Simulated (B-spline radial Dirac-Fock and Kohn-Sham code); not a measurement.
Method: a relativistic independent-particle model: LDA orbitals of the hole state, radiative multipoles to third order, Auger rates from the Coulomb interaction with a continuum orbital, Dirac-Fock energies. Computed with a radial atomic solver. Free neutral atoms.

Problem. Order these holes by natural width, smallest first.
A. U M5 (3d5/2)
B. Mc L3 (2p3/2)
C. Ca L3 (2p3/2)
D. Os M5 (3d5/2)
E. Si L3 (2p3/2)

Solution. E (0.0190 eV), C (0.216 eV), D (2.06 eV), A (3.70 eV), B (16.3 eV).
